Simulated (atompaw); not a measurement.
# Pseudopotential generation for C: PAW (atompaw), LDA (PW92), scalar-relativistic.

atompaw 4.2.0.5 input, output lines left out:

```
C 6
LDA-PW scalarrelativistic loggrid 1500 logderivrange -3 5 201
2 2 0 0 0 0
2 0 1.5
2 1 2.5
0 0 0
c
v
v
2
2.60 1.90 2.05 1.60
y
-0.15
n
y
0.15
n
y
-0.15
n
custom polynom gramschmidtortho besselshape
3 0 troulliermartins
2.60
1.40
2.60
2.60
2.55
```

(1) Estimate the cutoffs (Ry, on a coarse ladder) from which the occupation-weighted sum of valence levels, in a spherical-Bessel basis at the reference potential, stays within 10 and 1 mRy of its value at 400 Ry.

(2) What does a ghost test show?

(3) Is the overlap operator S = 1 + Σ q|β⟩⟨β| positive definite (Bessel basis up to 400 Ry)?

(4) Which valence shell sets the plane-wave cutoff?

## Answers

(1) 10 Ry and 12 Ry.

(2) No extra level below or beside the all-electron valence levels (s, p, d, f tested). The logarithmic derivative shows an extra or strongly shifted pseudo pole above the reference energy (d near 0.94 Ry).

(3) Yes: its lowest eigenvalue is 0.62 (s channel).

(4) 2p: its level needs 10 Ry to come within 1 mRy, against 8 Ry for 2s.

Time and hardware: the atompaw run behind this needed 1.8 s of wall time on one thread (processor not recorded).
